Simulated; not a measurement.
Results of a calculation; reference values are marked as such.
The mean radii <r> (bohr) of the occupied orbitals of an atom or ion are listed with their occupations. Code: a radial shooting solver on a logarithmic mesh with Libxc functionals. Model: Dirac Kohn-Sham, PBEsol, spin-unpolarised, spherical densities, finite nucleus; Fermi nuclear charge, rms radius of each element as measured or else 0.836 A^(1/3) + 0.57 fm.

| orbital | occ. | <r> |
|---|---|---|
| 1s1/2 | 2 | 0.01035 |
| 2s1/2 | 2 | 0.04246 |
| 2p1/2 | 2 | 0.03320 |
| 2p3/2 | 4 | 0.04605 |
| 3s1/2 | 2 | 0.1121 |
| 3p1/2 | 2 | 0.1039 |
| 3p3/2 | 4 | 0.1268 |
| 3d3/2 | 4 | 0.1082 |
| 3d5/2 | 6 | 0.1145 |
| 4s1/2 | 2 | 0.2408 |
| 4p1/2 | 2 | 0.2364 |
| 4p3/2 | 4 | 0.2787 |
| 4d3/2 | 4 | 0.2704 |
| 4d5/2 | 6 | 0.2818 |
| 4f5/2 | 6 | 0.2615 |
| 4f7/2 | 8 | 0.2669 |
| 5s1/2 | 2 | 0.4793 |
| 5p1/2 | 2 | 0.4883 |
| 5p3/2 | 4 | 0.5731 |
| 5d3/2 | 4 | 0.6109 |
| 5d5/2 | 6 | 0.6373 |
| 6s1/2 | 2 | 1.002 |
| 6p1/2 | 2 | 1.079 |
| 5f5/2 | 6 | 0.7675 |
| 5f7/2 | 8 | 0.7870 |
| 6p3/2 | 4 | 1.322 |
| 6d3/2 | 2.4 | 1.821 |
| 7s1/2 | 2 | 2.593 |
| 6d5/2 | 3.6 | 1.972 |
| 7p1/2 | 0.333333 | 3.328 |
| 7p3/2 | 0.666667 | 4.657 |

Name the element and its charge. Open shells, if any, are shared by 2j + 1.

Answer. Z = 109, meitnerium, charge 0: Mt in [Rn] 5f14 6d6 7s2 7p1. The 1s radius gives Z: for a bare nucleus <r> = (2 gamma + 1)/(2Z) with gamma = sqrt(1 - (Z/c)^2), 0.01015 bohr for Z = 109, and screening makes it slightly larger (0.01035 here). The occupations add up to 109, and the charge is Z minus that.

Run time: the run behind this needed 0.24 s of wall time on one thread (processor not recorded).
